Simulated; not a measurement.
Reaction (formal exchange of groups at the Al–O bond): `C[CH2][AlH][OH]` + `COC(Cl)I` → `C[CH2][AlH][I]` + `COC(O)Cl`

Calculated with an electronic-structure code (gas phase, PBE0-D4/def2-TZVP geometries, no zero-point term in ΔE). CCSD(T)/CBS is the MP2 limit (def2-TZVPP, def2-QZVPP) plus CCSD(T) − MP2 in def2-TZVPP, frozen cores. Functionals use def2-TZVPP. B3LYP here is the variant with VWN-RPA as its local correlation; programs differ in this. def2 core potentials past Kr. For I outer-core shells are correlated without core-valence functions, which leaves a few kJ/mol of doubt a bond. Each species was taken in one conformer, which may not be the lowest.

`C[CH2][AlH][OH]`:

Z-matrix (Å, degrees):
```
C
C 1 1.529
H 1 1.094 2 111.7
H 1 1.094 2 112.3 3 120.1
H 1 1.094 2 111.7 3 -119.7
Al 2 1.957 1 116.3 3 59.8
H 2 1.098 1 110.2 3 -62.9
H 2 1.098 1 110.2 3 -177.4
O 6 1.701 2 121.1 1 -0.4
H 6 1.582 2 123.9 1 179.6
H 9 0.956 6 123.1 2 -0.0
```

`COC(Cl)I`:

```xyz
9

C     0.925   -0.083    0.877
O    -0.427    0.251    0.595
C    -0.793    0.019   -0.686
Cl   -0.075    1.199   -1.837
I    -2.931    0.075   -0.786
H     1.607    0.573    0.330
H     1.056    0.057    1.948
H     1.129   -1.127    0.614
H    -0.492   -0.963   -1.055
```

`C[CH2][AlH][I]`:

Z-matrix (Å, degrees):
```
C
C 1 1.526
H 1 1.093 2 111.6
H 1 1.094 2 111.8 3 120.4
H 1 1.093 2 111.6 3 -119.2
Al 2 1.950 1 117.6 3 59.0
H 2 1.099 1 110.7 3 -178.4
H 2 1.099 1 110.6 3 -63.3
I 6 2.484 2 119.2 1 -1.3
H 6 1.582 2 124.1 1 178.8
```

`COC(O)Cl`:

```xyz
10

C    -0.889   -0.863   -0.617
O    -0.743    0.263    0.230
C     0.547    0.424    0.681
O     1.420    0.848   -0.284
Cl    0.444    1.603    2.033
H    -0.620   -1.786   -0.090
H    -0.272   -0.771   -1.516
H    -1.939   -0.904   -0.897
H     0.960   -0.498    1.099
H     1.092    1.683   -0.639
```

| level | ΔE (kJ/mol) | difference from CCSD(T)/CBS |
| --- | --- | --- |
| PBE-D4 | -35.6 | -3.6 |
| r2SCAN-D4 | -40.0 | -8.0 |
| PBE0-D4 | -48.1 | -16.1 |
| B3LYP-D4 | -29.8 | 2.2 |
| ωB97X-V | -44.4 | -12.4 |
| ωB97M-V | -41.5 | -9.5 |
| B2PLYP | -32.1 | -0.1 |
| PBE | -37.7 | -5.7 |
| r2SCAN | -40.4 | -8.4 |
| PBE0 | -49.8 | -17.8 |
| B3LYP | -33.5 | -1.5 |
| HF/def2-TZVPP | -67.2 | -35.2 |
| MP2/def2-TZVPP | -30.3 | 1.7 |
| SCS-MP2/def2-TZVPP | -30.1 | 1.9 |
| CCSD/def2-TZVPP | -40.4 | -8.4 |
| CCSD(T)/def2-TZVPP | -36.4 | -4.4 |
| HF/def2-QZVPP | -64.3 | -32.3 |
| MP2/def2-QZVPP | -26.8 | 5.2 |
| SCS-MP2/def2-QZVPP | -27.3 | 4.7 |
| HF/CBS(def2) | -63.9 | -31.9 |
| MP2/CBS(def2) | -26.0 | 6.0 |
| CCSD/CBS(def2) | -36.1 | -4.1 |
| CCSD(T)/CBS | -32.0 | 0 |

Largest T1 diagnostic among the species: 0.011.

In def2-TZVPP, CCSD(T) changes the Hartree–Fock value by +30.8 kJ/mol (the triples alone add +4.0 kJ/mol) and MP2 changes it by +36.9 kJ/mol. The D4 term adds +3.7 kJ/mol with B3LYP and +1.7 kJ/mol with PBE0; it sums over pairs of atoms, weighted by their polarisabilities, and B3LYP, whose exchange is more repulsive, gets the larger term.

CCSD(T)/CBS has its own doubt, a few kJ/mol and more with outer-core shells, so smaller differences from it don't rank the levels.

Wall times of runs on species here (9 to 11 atoms): PBE-D4/def2-TZVPP single point (4 runs), 1.9 to 3.1 s each; B3LYP-D4/def2-TZVPP single point (4 runs), 3.2 to 5.5 s each; B97M-V/def2-TZVPP single point (3 runs), 5.5 to 11 s each; wB97M-V/def2-TZVPP single point (4 runs), 7.5 to 13 s each; MP2/def2-QZVPP single point (4 runs), 15 to 23 s each; CCSD(T)/def2-TZVPP single point (4 runs), 38 s to 4.7 min each. They ran on 2 to 4 threads of Arm Neoverse V1 or Arm Neoverse V2 (where recorded). Some hosts were shared, and the program was a development build.
